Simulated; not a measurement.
Results of a calculation; reference values are marked as such.
The caesium ion Cs4+, 51 electrons, occupied as [Kr] 4d10 5s2 5p3. Level of theory: scalar-relativistic Kohn-Sham, PBE, spin-polarised, spherical densities, point nucleus; open shells are filled with parallel spins first (spin-orbit coupling, left out, can overturn this in heavy ions) (a radial shooting solver on a logarithmic mesh with Libxc functionals).

Normalised radial functions P(r) = r R(r), r in bohr:

r,4d up
0.001602,0.0000
0.002428,0.0000
0.003681,0.0001
0.00558,0.0005
0.008526,0.0015
0.01292,0.0047
0.01959,0.0140
0.0297,0.0398
0.04538,0.1063
0.06879,0.2453
0.1043,0.4679
0.1581,0.6609
0.2416,0.5106
0.3662,-0.1997
0.5551,-1.0272
0.8415,-1.1497
1.276,-0.6147
1.949,-0.1508
2.955,-0.0133
4.479,-0.0003

4d up: eigenvalue -117.49 eV, 1 radial node at r = 0.333 bohr, <r> = 0.833 bohr, 90 % of the charge inside 1.26 bohr.

Cost: the calculation behind this took 0.23 s of wall time on one thread (processor not recorded).
